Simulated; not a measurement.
Calculated with an electronic-structure code (gas phase, PBE0-D4/def2-TZVP geometries, no zero-point term in ΔE). CBS: MP2 limit from def2 TZ/QZ plus the TZ coupled-cluster correction, frozen cores. This one scheme is used for every species. DFT in def2-TZVPP. For Sc outer-core shells are correlated without core-valence functions, which leaves a few kJ/mol of doubt a bond. Scalar relativity is left out up to krypton. One conformer a species, not always the lowest.

`[CH3][Sc]([NH2])[OH]` + NH₃ → `[NH2][Sc]([NH2])[OH]` + CH₄  (ligand exchange at the Sc–C bond)

```csv
level,ΔE (kJ/mol),difference from CCSD(T)/CBS
LDA (SPW92),-126.9,-4.3
revPBE-D4,-125.7,-3.1
r2SCAN-D4,-128.5,-5.9
PBE0-D4,-123.4,-0.8
r2SCANh-D4,-127.4,-4.8
PBE,-125.6,-3.0
r2SCAN,-128.5,-5.9
PBE0,-123.4,-0.8
CAM-B3LYP,-130.7,-8.1
MP2/def2-SVP,-131.3,-8.7
CCSD/def2-SVP,-129.1,-6.5
HF/def2-QZVPP,-126.9,-4.3
MP2/def2-QZVPP,-126.9,-4.3
HF/CBS(def2),-126.8,-4.2
MP2/CBS(def2),-125.7,-3.1
CCSD/CBS(def2),-122.0,0.6
CCSD(T)/CBS,-122.6,0
```

Largest T1 diagnostic among the species: 0.015.

Leaving LDA and LC-ωPBE aside and taking each functional with its dispersion term where it has one, the values, not all of them listed here, spread over 9.4 kJ/mol, from BLYP-D4 to HSE06-D4. At CCSD(T), def2-SVP lies −7.0 kJ/mol from the extrapolated value and def2-TZVPP −3.6 kJ/mol.

CCSD(T)/CBS has its own doubt, a few kJ/mol and more with outer-core shells, so smaller differences from it don't rank the levels.

Wall-clock times of runs on species here (4 to 10 atoms): BLYP-D4/def2-TZVPP single point (4 runs), 0.25 to 2.1 s each; CCSD(T)/def2-TZVPP single point (4 runs), 0.55 s to 2.4 min each. They ran on 2 to 4 threads of various AMD EPYC and Arm Neoverse processors (where recorded). Some hosts were shared, so the times are rough. The program was a development build.
